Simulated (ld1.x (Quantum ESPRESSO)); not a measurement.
How hard is this P (Z = 15) TM potential?

```json
{"Element": "P", "Generator": "ld1.x (Quantum ESPRESSO) 7.5", "Type": "norm-conserving Troullier–Martins (Kleinman–Bylander form)", "Functional": "PBEsol", "Relativity": "non-relativistic", "Frozen core": "[Ne]", "Valence charge": "5", "Reference configuration": "3s1.75 3p3.25", "Partial waves": "3s (bound): rc 1.30 bohr; 3p (bound): rc 1.60 bohr; 3d channel at 0.35 Ry: rc 1.50 bohr", "Local potential": "all-electron potential smoothed inside 1.40 bohr (lloc = -1)", "Core correction": "Bessel-smoothed model core inside 1.10 bohr"}
```

The pseudo-atom Hamiltonian at the reference potential is diagonalised in spherical Bessel functions j_l(qr) that vanish at 20 bohr, with q² up to the cutoff. All-electron valence levels (Ry): 3s -1.0307, 3p -0.4141.

Task: How do the lowest levels (Ry) of each channel move with the cutoff, and are there ghosts?

Result:

| cutoff (Ry) | s #1 | s #2 | p #1 | d #1 | d #2 | f #1 | f #2 | Σ f·Δε (mRy) |
| --- | --- | --- | --- | --- | --- | --- | --- | --- |
| 8 | -0.9703 | -0.0208 | -0.4104 | 0.0654 | 0.1467 | 0.1148 | 0.2441 | 117.9 |
| 12 | -1.0075 | -0.0226 | -0.4133 | 0.0652 | 0.1455 | 0.1148 | 0.2441 | 43.2 |
| 21 | -1.0222 | -0.0233 | -0.4139 | 0.0651 | 0.1443 | 0.1148 | 0.2441 | 15.7 |
| 30 | -1.0235 | -0.0234 | -0.4140 | 0.0650 | 0.1438 | 0.1148 | 0.2441 | 12.8 |
| 45 | -1.0291 | -0.0239 | -0.4141 | 0.0649 | 0.1434 | 0.1148 | 0.2441 | 2.9 |
| 55 | -1.0297 | -0.0240 | -0.4141 | 0.0649 | 0.1434 | 0.1148 | 0.2441 | 1.6 |
| 80 | -1.0302 | -0.0240 | -0.4141 | 0.0649 | 0.1434 | 0.1148 | 0.2441 | 0.9 |
| 100 | -1.0306 | -0.0240 | -0.4141 | 0.0649 | 0.1434 | 0.1148 | 0.2441 | 0.2 |
| 400 | -1.0307 | -0.0240 | -0.4141 | 0.0649 | 0.1434 | 0.1148 | 0.2441 | 0.0 |

Result: no extra level below or beside the all-electron valence levels (s, p, d, f tested); 10 mRy is reached at 35 Ry and 1 mRy at 80 Ry.

The run behind this took 2.4 s of wall time on one thread (processor not recorded).
